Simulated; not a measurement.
`[F][Zn][Cl]` + CH₃SH → `C[S][Zn][F]` + HCl at 298.15 K and 1 bar (ligand exchange at a Zn–Cl bond).

Program: an electronic-structure code. Geometries: PBE0-D4/def2-TZVP. ΔE: electronic, gas phase. CCSD(T)/CBS is the MP2 limit (def2-TZVPP, def2-QZVPP) plus CCSD(T) − MP2 in def2-TZVPP, frozen cores. This one scheme is used for every species. Scalar relativity is left out up to krypton. One conformer a species, not always the lowest.

| species | CCSD(T)/CBS energy (Eh) | H − E (kJ/mol) | S (J/(mol·K)) |
| --- | --- | --- | --- |
| `[F][Zn][Cl]` | -2338.03728 | 21.5 | 270.7 |
| CH₃SH | -438.22835 | 133.0 | 253.2 |
| `C[S][Zn][F]` | -2315.86770 | 126.2 | 337.1 |
| HCl | -460.38127 | 26.6 | 186.8 |

H − E and S are ideal-gas, rigid-rotor, harmonic terms from PBE0-D4/def2-TZVP, for one conformer and one mirror image of each species. 1 Eh = 2625.50 kJ/mol, R = 8.31446 J/(mol·K).

**Question.** By hand: ΔE, ΔH, ΔS and ΔG.

**Answer.** ΔE = (-2315.86770) + (-460.38127) − (-2338.03728) − (-438.22835) = 0.01666 Eh = 43.7 kJ/mol. Δ(H − E) = 126.2 + 26.6 − 21.5 − 133.0 = -1.7, so ΔH = 42.0 kJ/mol. ΔS = 337.1 + 186.8 − 270.7 − 253.2 = 0.0 J/(mol·K). ΔG = 42.0 − 298.15 × (0.0)/1000 = 42.0 kJ/mol.

**Question.** By hand: the equilibrium constant, and the temperature at which ΔG would vanish if ΔH and ΔS stayed fixed.

**Answer.** log₁₀ K = −ΔG/(RT ln 10) = -7.4. With ΔH or ΔS at zero there is no such temperature.

The number of gas molecules stays the same, so ΔS is small and ΔH decides. A doubt of 5 kJ/mol in ΔE shifts log₁₀ K by 0.9 here. Other conformers and mirror images would add mixing entropy, several J/(mol·K) or more a flexible species. These are equilibria of isolated gas molecules and say nothing of rates. Largest T1 diagnostic: 0.016 (customary marks: 0.02 for closed shells, 0.045 for open ones).

ΔS is within the doubt of such terms, so its sign, and with it that verdict, could turn.

Wall-clock times of runs on species here (2 to 7 atoms): PBE0-D4/def2-TZVPP single point (4 runs), 0.2 to 2.2 s each; CCSD(T)/def2-TZVPP single point (2 runs), 0.25 to 1.4 s each; PBE0-D4/def2-TZVP relaxation (4 runs), 0.65 to 31 s each; CCSD(T)/def2-QZVPP single point (2 runs), 0.95 to 14 s each; PBE0-D4/def2-TZVP vibrational analysis (4 runs), 1.5 to 71 s each. They ran on 2 to 4 threads of various Arm Neoverse and Intel Xeon processors (where recorded). Some hosts were shared with other jobs. The program was a development build.
